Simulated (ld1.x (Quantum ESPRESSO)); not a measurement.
**PBE PAW dataset for Pd, scalar-relativistic all-electron reference.**

The input file (ld1.x (Quantum ESPRESSO) 7.5):

```
&input
   title='Pd', zed=46., rel=1, dft='PBE', iswitch=3,
   config='[Kr] 4d10 5s0 5p0',
   nld=3, rlderiv=3.20, eminld=-2.0, emaxld=5.0, deld=0.02
 /
 &inputp
   pseudotype=3, lpaw=.true., tm=.true., lloc=-1, rcloc=2.05,
   nlcc=.true.,
   which_augfun='BESSEL', rmatch_augfun=1.25,
   file_pseudopw='Pd.UPF', file_wfcaegen='ae.wfc', file_wfcncgen='nc.wfc', file_beta='beta', file_chi='chi', file_wfcusgen='us.wfc'
 /
6
5S  1  0   0.00   0.00  1.95  2.40  0.0
5S  1  0   0.00   0.85  1.95  2.40  0.0
5P  2  1   0.00   0.00  2.50  2.95  0.0
5P  2  1   0.00   2.40  2.50  2.95  0.0
4D  3  2  10.00   0.00  1.25  1.60  0.0
4D  3  2   0.00   0.05  1.25  1.60  0.0
 &test
   configts(1)='4d10 5s0 5p0'
 /
```

Command:

```bash
ld1.x < Pd.in > Pd.out
```

The program printed (shortened: banner, matrices, multipoles, cross overlaps and the repeated all-electron block are left out):

```
Program LD1 v.7.5
     --------------------------- All-electron run ----------------------------

     Pd
     scalar relativistic calculation

     atomic number is 46.00
     dft =PBE   lsd =0 sic =0 latt =0  beta=0.20 tr2=1.0E-14
     Exchange-correlation= PBE
                           (   1   4   3   4   0   0   0)
     mesh =1235 r(mesh) =  99.12271 a.u. xmin = -7.00 dx = 0.01250
     1 Ry =  13.60569312 eV, c = 137.03599908

     n l     nl                  e(Ry)          e(Ha)          e(eV)
     1 0     1S 1( 2.00)     -1776.1962      -888.0981    -24166.3802
     2 0     2S 1( 2.00)      -259.3229      -129.6615     -3528.2678
     2 1     2P 1( 6.00)      -232.4914      -116.2457     -3163.2072
     3 0     3S 1( 2.00)       -46.7496       -23.3748      -636.0611
     3 1     3P 1( 6.00)       -37.9302       -18.9651      -516.0664
     4 0     4S 1( 2.00)        -6.2717        -3.1359       -85.3312
     4 1     4P 1( 6.00)        -3.7630        -1.8815       -51.1986
     3 2     3D 1(10.00)       -23.9242       -11.9621      -325.5048
     4 2     4D 1(10.00)        -0.2975        -0.1487        -4.0476
     5 0     5S 1( 0.00)        -0.2441        -0.1221        -3.3218
     5 1     5P 1( 0.00)        -0.0230        -0.0115        -0.3132

     final scf error:  7.5E-16 reached in  27 iterations

     Etot =  -10091.788518 Ry,   -5045.894259 Ha, -137305.777636 eV

     Ekin =   10467.765978 Ry,    5233.882989 Ha,  142421.211579 eV
     Encl =  -24386.667587 Ry,  -12193.333793 Ha, -331797.515481 eV
     Eh   =    4114.946448 Ry,    2057.473224 Ha,   55986.698584 eV
     Exc  =    -287.833356 Ry,    -143.916678 Ha,   -3916.172318 eV

     normalization and overlap integrals

     s(1S/1S) =  1.000000  <r> =   0.0319  <r2> =    0.0014  r(max) =   0.0207
     s(2S/2S) =  1.000000  <r> =   0.1383  <r2> =    0.0226  r(max) =   0.1175
     s(2P/2P) =  1.000000  <r> =   0.1206  <r2> =    0.0178  r(max) =   0.0938
     s(3S/3S) =  1.000000  <r> =   0.3793  <r2> =    0.1646  r(max) =   0.3401
     s(3P/3P) =  1.000000  <r> =   0.3787  <r2> =    0.1666  r(max) =   0.3358
     s(4S/4S) =  1.000000  <r> =   0.9469  <r2> =    1.0171  r(max) =   0.8469
     s(4P/4P) =  1.000000  <r> =   1.0444  <r2> =    1.2533  r(max) =   0.9129
     s(3D/3D) =  1.000000  <r> =   0.3576  <r2> =    0.1526  r(max) =   0.2819
     s(4D/4D) =  1.000000  <r> =   1.5904  <r2> =    3.2563  r(max) =   1.1012
     s(5S/5S) =  1.000000  <r> =   3.4552  <r2> =   14.0373  r(max) =   2.6748
     s(5P/5P) =  1.000000  <r> =   6.4137  <r2> =   52.0723  r(max) =   4.5216

     ------------------------ End of All-electron run ------------------------

     --------------------- Generating PAW atomic setup --------------------

      Generating local potential from pseudized AE potential:
      Matching radius rcloc =   2.0500

      Local pseudo, rcloc= 2.057 Estimated cut-off energy=     5.99 Ry

      Computing core charge for nlcc:

       r > 0.86 : true rho core
       r < 0.86 : rho core = a sin(br)/r    a=  15.99  b=   2.52

      Integrated core pseudo-charge :  10.53
      Wfc-us  5S rcutus= 2.390  Estimated cut-off energy=     7.50 Ry
      Wfc-us  5S rcutus= 2.390  Estimated cut-off energy=     9.13 Ry
      Wfc-us  5P rcutus= 2.919  Estimated cut-off energy=     8.37 Ry
      Wfc-us  5P rcutus= 2.919  Estimated cut-off energy=    14.48 Ry
      Wfc-us  4D rcutus= 1.602  Estimated cut-off energy=    44.71 Ry
      Wfc-us  4D rcutus= 1.602  Estimated cut-off energy=    46.01 Ry

     Required augmentation: BESSEL   radius:    1.250000
     Suggested rho cutoff for augmentation:  62.20 Ry

     Estimated PAW energy = -330.870777 Ryd

     ------------------- End of pseudopotential generation -------------------

     Computing logarithmic derivative in   3.20633
     Computing logarithmic derivative in   3.20633
     Computing the partial wave expansion
     R is outside the sphere for l=    0 j= 0.00
     R is outside the sphere for l=    0 j= 0.00
     R is outside the sphere for l=    1 j= 0.00
     R is outside the sphere for l=    1 j= 0.00
     R is outside the sphere for l=    2 j= 0.00
     R is outside the sphere for l=    2 j= 0.00

     ---------------------- Testing the pseudopotential ----------------------

     Pd
     scalar relativistic calculation

     atomic number is 46.00   valence charge is 10.00
     dft = SLA  PW   PBX  PBC   lsd =0 sic =0 latt =0  beta=0.20 tr2=1.0E-14
     mesh =1235 r(mesh) =  99.12271 xmin = -7.00 dx = 0.01250

     n l     nl             e AE (Ry)        e PS (Ry)    De AE-PS (Ry)
     3 2     4D   1(10.00)       -0.29749       -0.29749        0.00000
     1 0     5S   1( 0.00)       -0.24415       -0.24415        0.00000
     2 1     5P   1( 0.00)       -0.02302       -0.02302        0.00000

     eps = 2.3E-16  iter =  4

     Etot =  -10091.788518 Ry,   -5045.894259 Ha, -137305.777636 eV
     Etotps =  -330.870788 Ry,    -165.435394 Ha,   -4501.726407 eV

     Ekin =     128.414814 Ry,      64.207407 Ha,    1747.172547 eV
     Encl =    -229.804014 Ry,    -114.902007 Ha,   -3126.642892 eV
     Ehrt =      58.351762 Ry,      29.175881 Ha,     793.916171 eV
     Ecxc =    -287.833350 Ry,    -143.916675 Ha,   -3916.172233 eV
     (Ecc =     -17.373867 Ry,      -8.686934 Ha,    -236.383509 eV)

     ---------------------- End of pseudopotential test ----------------------
```

Generation and configuration tests took about 4.9 s on one core of a shared server CPU.

Transferability test of the new file with ld1.x, input:

```
&input
   title='Pd', zed=46., rel=1, dft='PBE', iswitch=2,
   config='[Kr] 4d10 5s0 5p0'
 /
 &test
   file_pseudo='Pd.UPF', nconf=8,
   configts(1)='4d10 5s0 5p0',
   configts(2)='4d9 5s0 5p0',
   configts(3)='4d8 5s0 5p0',
   configts(4)='4d7 5s0 5p0',
   configts(5)='4d9 5s1 5p0',
   configts(6)='4d9 5s0 5p1',
   configts(7)='4d6 5s0 5p0',
   configts(8)='4d8 5s1 5p0'
 /
```

```bash
ld1.x < Pd.test.in > Pd.test.out
```

Pseudopotential blocks of its output, shortened (energy terms left out; the distinct warnings before each block abridged to one line each):

```
     ---------------------- Testing the pseudopotential ----------------------

     n l     nl             e AE (Ry)        e PS (Ry)    De AE-PS (Ry)
     3 2     4D   1(10.00)       -0.29749       -0.29749        0.00000
     1 0     5S   1( 0.00)       -0.24415       -0.24415        0.00000
     2 1     5P   1( 0.00)       -0.02302       -0.02302        0.00000

     eps = 2.3E-16  iter =  4

     Etot =  -10091.788518 Ry,   -5045.894259 Ha, -137305.777636 eV
     Etotps =  -330.870788 Ry,    -165.435394 Ha,   -4501.726407 eV

     ---------------------- End of pseudopotential test ----------------------

          ---------------------- Testing the pseudopotential ----------------------

     n l     nl             e AE (Ry)        e PS (Ry)    De AE-PS (Ry)
     3 2     4D   1( 9.00)       -1.07411       -1.07806        0.00395
     1 0     5S   1( 0.00)       -0.81158       -0.81161        0.00003
     2 1     5P   1( 0.00)       -0.45944       -0.45958        0.00014

     eps = 6.2E-15  iter =  7

     Etot =  -10091.118567 Ry,   -5045.559283 Ha, -137296.662487 eV
     Etotps =  -330.199451 Ry,    -165.099726 Ha,   -4492.592403 eV
     dEtot_ae =       0.669951 Ry
     dEtot_ps =       0.671337 Ry,   Delta E=      -0.001386 Ry

     ---------------------- End of pseudopotential test ----------------------

          ---------------------- Testing the pseudopotential ----------------------

     n l     nl             e AE (Ry)        e PS (Ry)    De AE-PS (Ry)
     3 2     4D   1( 8.00)       -2.00839       -2.02609        0.01770  !
     1 0     5S   1( 0.00)       -1.48819       -1.49132        0.00314
     2 1     5P   1( 0.00)       -1.03472       -1.03876        0.00404

     eps = 9.2E-15  iter = 11

     Etot =  -10089.588436 Ry,   -5044.794218 Ha, -137275.843995 eV
     Etotps =  -328.659400 Ry,    -164.329700 Ha,   -4471.638940 eV
     dEtot_ae =       2.200082 Ry
     dEtot_ps =       2.211388 Ry,   Delta E=      -0.011306 Ry

     ---------------------- End of pseudopotential test ----------------------

          ---------------------- Testing the pseudopotential ----------------------

     n l     nl             e AE (Ry)        e PS (Ry)    De AE-PS (Ry)
     3 2     4D   1( 7.00)       -3.06040       -3.10555        0.04515  !
     1 0     5S   1( 0.00)       -2.24747       -2.26040        0.01293  !
     2 1     5P   1( 0.00)       -1.70442       -1.72022        0.01580  !

     eps = 7.2E-16  iter =  7

     Etot =  -10087.063043 Ry,   -5043.531521 Ha, -137241.484272 eV
     Etotps =  -326.103566 Ry,    -163.051783 Ha,   -4436.865046 eV
     dEtot_ae =       4.725475 Ry
     dEtot_ps =       4.767222 Ry,   Delta E=      -0.041747 Ry

     ---------------------- End of pseudopotential test ----------------------

          ---------------------- Testing the pseudopotential ----------------------

     n l     nl             e AE (Ry)        e PS (Ry)    De AE-PS (Ry)
     3 2     4D   1( 9.00)       -0.49149       -0.49482        0.00333
     1 0     5S   1( 1.00)       -0.32005       -0.31950       -0.00055
     2 1     5P   1( 0.00)       -0.05823       -0.05808       -0.00015

     eps = 9.3E-15  iter =  8

     Etot =  -10091.678207 Ry,   -5045.839103 Ha, -137304.276774 eV
     Etotps =  -330.758900 Ry,    -165.379450 Ha,   -4500.204090 eV
     dEtot_ae =       0.110311 Ry
     dEtot_ps =       0.111888 Ry,   Delta E=      -0.001577 Ry

     ---------------------- End of pseudopotential test ----------------------

          ---------------------- Testing the pseudopotential ----------------------

     n l     nl             e AE (Ry)        e PS (Ry)    De AE-PS (Ry)
     3 2     4D   1( 9.00)       -0.62724       -0.63042        0.00318
     1 0     5S   1( 0.00)       -0.41275       -0.41238       -0.00036
     2 1     5P   1( 1.00)       -0.12492       -0.12486       -0.00006

     eps = 2.7E-15  iter = 10

     Etot =  -10091.403492 Ry,   -5045.701746 Ha, -137300.539090 eV
     Etotps =  -330.484452 Ry,    -165.242226 Ha,   -4496.470041 eV
     dEtot_ae =       0.385026 Ry
     dEtot_ps =       0.386336 Ry,   Delta E=      -0.001310 Ry

     ---------------------- End of pseudopotential test ----------------------

          Warning: n=1, l=0 expected 0 nodes, found 1
     ---------------------- Testing the pseudopotential ----------------------

     n l     nl             e AE (Ry)        e PS (Ry)    De AE-PS (Ry)
     3 2     4D   1( 6.00)       -4.20893       -4.29731        0.08838  !
     1 0     5S   1( 0.00)       -3.07584       -3.15250        0.07666  !
     2 1     5P   1( 0.00)       -2.45090       -2.49125        0.04034  !

     eps = 9.2E-15  iter = 10

     Etot =  -10083.436205 Ry,   -5041.718103 Ha, -137192.138636 eV
     Etotps =  -322.410866 Ry,    -161.205433 Ha,   -4386.623296 eV
     dEtot_ae =       8.352312 Ry
     dEtot_ps =       8.459923 Ry,   Delta E=      -0.107610 Ry

     ---------------------- End of pseudopotential test ----------------------

          ---------------------- Testing the pseudopotential ----------------------

     n l     nl             e AE (Ry)        e PS (Ry)    De AE-PS (Ry)
     3 2     4D   1( 8.00)       -1.32086       -1.33398        0.01312  !
     1 0     5S   1( 1.00)       -0.91525       -0.91628        0.00103
     2 1     5P   1( 0.00)       -0.53025       -0.53202        0.00176

     eps = 9.2E-15  iter = 11

     Etot =  -10090.785992 Ry,   -5045.392996 Ha, -137292.137578 eV
     Etotps =  -329.859157 Ry,    -164.929578 Ha,   -4487.962460 eV
     dEtot_ae =       1.002526 Ry
     dEtot_ps =       1.011631 Ry,   Delta E=      -0.009106 Ry

     ---------------------- End of pseudopotential test ----------------------
```
